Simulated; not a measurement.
Reactions of `CN([SiH3])B[SiH3]`.

Calculated with an electronic-structure code (gas phase, PBE0-D4/def2-TZVP geometries, no zero-point term in ΔE). CBS: MP2 limit from def2 TZ/QZ plus the TZ coupled-cluster correction, frozen cores. This one scheme is used for every species. For As outer-core shells are correlated without core-valence functions, which leaves a few kJ/mol of doubt a bond. Scalar relativity is left out up to krypton. One conformer a species, not always the lowest.

Task: Order these by ΔE at CCSD(T)/CBS, lowest first. (An estimate is asked.)
A. `CN([SiH3])B[SiH3]` + `[SiH3]CO[SiH2]Cl` → `[SiH3]BOC[SiH3]` + `CN([SiH3])[SiH2]Cl`
B. `CN([SiH3])B[SiH3]` + `CC1N[SiH2]1` → `CC1[SiH2]N1[SiH3]` + `BN(C)[SiH3]`
C. `CN([SiH3])B[SiH3]` + `CBF` → `FBB[SiH3]` + `CN(C)[SiH3]`
D. `CN([SiH3])B[SiH3]` + `O[AsH2]` → `O[AsH][SiH3]` + `BN(C)[SiH3]`
E. `CN([SiH3])B[SiH3]` + `OB(S)Cl` → `CSB(O)Cl` + `[SiH3]BN[SiH3]`
F. `CN([SiH3])B[SiH3]` + `OCO` → `OCOB[SiH3]` + `CN[SiH3]`
G. `CN([SiH3])B[SiH3]` + `[OH][Zn][O][SiH3]` → `[SiH3][O][Zn][O][SiH3]` + `CNB[SiH3]`

Result: B (-88.3 kJ/mol), G (-77.5 kJ/mol), D (-43.5 kJ/mol), E (-26.2 kJ/mol), F (+13.3 kJ/mol), A (+34.7 kJ/mol), C (+246.3 kJ/mol).

Largest T1 diagnostic: 0.016, for `[OH][Zn][O][SiH3]`.

Wall-clock times of runs on species here: PBE0-D4/def2-TZVP vibrational analysis (14 runs), 28 s to 3.8 min each. They ran on 2 to 4 threads of various AMD EPYC, Arm Neoverse and Intel Xeon processors (where recorded), plus one NVIDIA H100 GPU for one of the runs. Some shared hosts and GPUs; development build.
